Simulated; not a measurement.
Compare A (`C#CB[SiH2]C`) with its isomer B (`B[SiH]1CC1=C`).

Computed with an electronic-structure code on PBE0-D4/def2-TZVP structures; ΔE is electronic, products minus reactants. CCSD(T)/CBS adds triple-zeta CCSD(T) − MP2 to the extrapolated MP2 energy (def2 sets, frozen cores). Functionals use def2-TZVPP. B3LYP here is the variant with VWN-RPA as its local correlation; programs differ in this. One conformer a species, not always the lowest.

(1) Which is lower in electronic energy at CCSD(T)/CBS, and by how much? (An estimate is asked.)

(2) Give E(B) − E(A) in kcal/mol with CCSD/def2-TZVPP, HF/def2-TZVPP, PBE0-D4, B2PLYP, ωB97M-V, B3LYP-D4, MP2/def2-TZVPP. (An estimate is asked.)

Largest T1 diagnostic: 0.016.

Results:

(1) The calculation gave: A, by 22.0 kcal/mol.

(2) The calculation gave: CCSD/def2-TZVPP 23.2, HF/def2-TZVPP 30.0, PBE0-D4 16.1, B2PLYP 22.9, ωB97M-V 20.8, B3LYP-D4 21.2, MP2/def2-TZVPP 22.5. None reverses the order clearly.

In def2-TZVPP, CCSD(T) changes the Hartree–Fock value by −8.1 kcal/mol (the triples alone add −1.2 kcal/mol) and MP2 changes it by −7.6 kcal/mol. From PBE to PBE0 (25 % exact exchange), in def2-TZVPP and without D4, E(B) − E(A) moves by +1.2 kcal/mol.

Wall-clock times of runs on species here (12 atoms): PBE0-D4/def2-TZVPP single point (2 runs), 2.3 to 2.4 s each; CCSD(T)/def2-TZVPP single point (2 runs), 90 s to 1.7 min each. They ran on 4 threads of AMD EPYC 7B13 or Arm Neoverse V2. The hosts were shared, so the times are rough. The program was a development build.
